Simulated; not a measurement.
Input:

Input:
```yaml
crystal:
  periodic: [false, false, false]
  atoms:
    - {symbol: Si, position_ang: [0.84518652, 0.42560736, -0.43148885]}
    - {symbol: C, position_ang: [2.30126450, -0.64793138, 0.00561617]}
    - {symbol: F, position_ang: [0.81453282, 1.65440861, 0.61068842]}
    - {symbol: N, position_ang: [-0.56852443, -0.52079691, -0.42287930]}
    - {symbol: Si, position_ang: [-2.13537392, -0.68470175, 0.26400196]}
    - {symbol: H, position_ang: [0.93267578, 1.03219073, -1.77755671]}
    - {symbol: H, position_ang: [2.41872100, -1.45003187, -0.72372072]}
    - {symbol: H, position_ang: [3.21266897, -0.04703364, 0.01934592]}
    - {symbol: H, position_ang: [2.17104423, -1.09386178, 0.99299260]}
    - {symbol: H, position_ang: [-2.25772017, -0.14195532, 1.63897990]}
    - {symbol: H, position_ang: [-2.54240481, -2.10856556, 0.26933206]}
    - {symbol: H, position_ang: [-3.03107259, 0.08006787, -0.64429406]}
basis:
  gaussian:
    orbitals: def2-TZVPD
hamiltonian:
  xc: {name: revPBE}
magnetization: {spin_polarized: true, initial_magnetization: 1}
output: {forces: true}
```

Question: What final total energy does it print?

Answer: -775.86313 Eh (revPBE/def2-TZVPD). The basis has 263 functions.

It need not be the lowest isomer of its formula.
